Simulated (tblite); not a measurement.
Input of a run (GFN2-xTB geometry optimisation, gas phase (tblite 0.8.0)), started from a force field or distance geometry:
```
{"job": {"kind": "relax", "xc": "GFN2-xTB", "basis": "xTB"}, "charge": 0, "multiplicity": 1}
C     -2.516400    -0.447100     0.687500
S     -2.541500    -0.010000    -1.073900
Si    -0.469700     0.322200    -1.536700
C      0.456000    -1.223100    -1.153900
C      1.397900    -1.379700    -0.185500
Si     2.002000    -0.045900     0.965900
C      1.097600     1.528500     0.515300
F      1.430600     2.636900     1.232600
C      0.161400     1.654200    -0.433000
H     -2.126800     0.374300     1.294400
H     -1.939700    -1.350400     0.864500
H     -3.554700    -0.638300     1.017000
H     -0.333800     0.689700    -2.956400
H      0.181400    -2.072000    -1.774800
H      1.883500    -2.326600    -0.041100
H      1.691900    -0.449400     2.373400
H      3.471700     0.121600     0.794400
H     -0.300200     2.621400    -0.601400
```

Output (eV, eV/Å):
```
step      E/eV     max force
  0    -725.68521    1.978
  1    -725.74330    1.400
  2    -725.77098    0.433
  3    -725.78387    0.355
  4    -725.80331    0.377
  5    -725.81501    0.323
  6    -725.82634    0.270
  7    -725.83184    0.187
  8    -725.83493    0.134
  9    -725.83678    0.100
 10    -725.83856    0.096
 11    -725.84023    0.125
 12    -725.84147    0.091
 13    -725.84246    0.091
 14    -725.84335    0.071
 15    -725.84413    0.092
 16    -725.84459    0.066
 17    -725.84477    0.033
 18    -725.84487    0.025
 19    -725.84498    0.030
 20    -725.84511    0.036
 21    -725.84524    0.035
 22    -725.84532    0.024
 23    -725.84540    0.024
 24    -725.84549    0.029
 25    -725.84559    0.027
 26    -725.84567    0.024
 27    -725.84573    0.020
 28    -725.84580    0.022
 29    -725.84588    0.028
 30    -725.84596    0.029
 31    -725.84603    0.022
 32    -725.84608    0.018
 33    -725.84615    0.020
 34    -725.84623    0.025
 35    -725.84632    0.025
 36    -725.84640    0.023
 37    -725.84648    0.025
 38    -725.84659    0.034
 39    -725.84678    0.040
 40    -725.84701    0.040
 41    -725.84720    0.026
 42    -725.84732    0.025
 43    -725.84742    0.030
 44    -725.84753    0.033
 45    -725.84762    0.024
 46    -725.84769    0.018
 47    -725.84773    0.016
 48    -725.84778    0.020
 49    -725.84785    0.026
 50    -725.84792    0.023
 51    -725.84798    0.019
 52    -725.84802    0.022
 53    -725.84807    0.023
 54    -725.84814    0.027
 55    -725.84826    0.031
 56    -725.84839    0.027
 57    -725.84847    0.019
 58    -725.84852    0.014
 59    -725.84855    0.013
 60    -725.84859    0.017
 61    -725.84865    0.017
 62    -725.84871    0.019
 63    -725.84878    0.022
 64    -725.84886    0.022
 65    -725.84896    0.024
 66    -725.84907    0.029
 67    -725.84916    0.020
 68    -725.84920    0.018
 69    -725.84924    0.017
 70    -725.84930    0.019
 71    -725.84940    0.029
 72    -725.84954    0.031
 73    -725.84968    0.029
 74    -725.84980    0.032
 75    -725.84991    0.029
 76    -725.85007    0.035
 77    -725.85033    0.047
 78    -725.85074    0.054
 79    -725.85124    0.063
 80    -725.85167    0.052
 81    -725.85198    0.038
 82    -725.85223    0.039
 83    -725.85251    0.042
 84    -725.85285    0.066
 85    -725.85319    0.050
 86    -725.85357    0.041
 87    -725.85373    0.048
 88    -725.85424    0.053
 89    -725.85463    0.053
 90    -725.85503    0.035
 91    -725.85523    0.027
 92    -725.85533    0.031
 93    -725.85539    0.026
 94    -725.85546    0.020
 95    -725.85553    0.015
 96    -725.85561    0.015
 97    -725.85566    0.013
 98    -725.85569    0.013
 99    -725.85572    0.011
100    -725.85574    0.009
```

Problem. Summarise the run.

Solution. The energy falls by 16.5 kJ/mol over 100 L-BFGS steps, the largest force on an atom goes from 1.98 to 0.009 eV/Å, and the atoms move by 0.279 Å rms after alignment. The bond that changes most is Si3–C4 (SiH silicon to alkene CH carbon), which lengthens by 0.041 Å. Bonds longer at the end by more than 0.005 Å: 7 of 18; shorter: 7. Among the angles that change most is S2–Si3–H13, from 109.6° to 103.7°. Among the dihedrals that turn most is H13–Si3–C9–C7, from -125° to -143°. The energy never rose by more than 1e-5 eV on the way. The first step brought 34 % of the lowering.

Problem. What are the final bond lengths?

Solution. C1–S2 1.821 Å, S2–Si3 2.166 Å, Si3–C4 1.882 Å, C4=C5 1.333 Å, C5–Si6 1.881 Å, Si6–C7 1.895 Å, C7–F8 1.365 Å, C7=C9 1.328 Å, Si3–C9 1.873 Å, C1–H10 1.086 Å, C1–H11 1.086 Å, C1–H12 1.084 Å, Si3–H13 1.457 Å, C4–H14 1.086 Å, C5–H15 1.086 Å, Si6–H16 1.470 Å, Si6–H17 1.466 Å, C9–H18 1.084 Å. Numbering counts from 1 in the input's order; the species is `CS[Si@@H]1C=C[SiH2]C(F)=C1`.

On Arm Neoverse N1, one thread, no GPU, on a shared host, this took 1.6 s.

Its GFN2-xTB frequencies are all real (lowest 40 cm⁻¹). The numbers are those of one conformer. 3 starts were optimised and ended at 0.00, 0.84 and 0.93 kcal/mol (GFN2-xTB); the lowest of these is shown.

The numbers are calculated, not measured.
